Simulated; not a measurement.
Results of a calculation; reference values are marked as such.
Species: the tungsten ion W3+. Configuration: [Xe] 4f14 5d3 (the NIST ground configuration). Code: a radial shooting solver on a logarithmic mesh with Libxc functionals. Model: scalar-relativistic Kohn-Sham, Wu-Cohen GGA, spin-unpolarised, spherical densities, finite nucleus; Fermi nuclear charge, rms radius 5.3658 fm.

X-ray form factor f0, the Fourier transform of the density (f0(0) = 71):

| sin(theta)/lambda (1/angstrom) | f0 (electrons) |
|---|---|
| 0.05 | 70.350 |
| 0.1 | 68.517 |
| 0.15 | 65.796 |
| 0.2 | 62.544 |
| 0.25 | 59.073 |
| 0.3 | 55.607 |
| 0.4 | 49.158 |
| 0.5 | 43.604 |
| 0.6 | 38.882 |
| 0.8 | 31.297 |
| 1 | 25.573 |
| 1.25 | 20.587 |
| 1.5 | 17.448 |
| 2 | 13.807 |

Run time: the calculation behind this took 0.14 s (wall time) on one thread (processor not recorded).
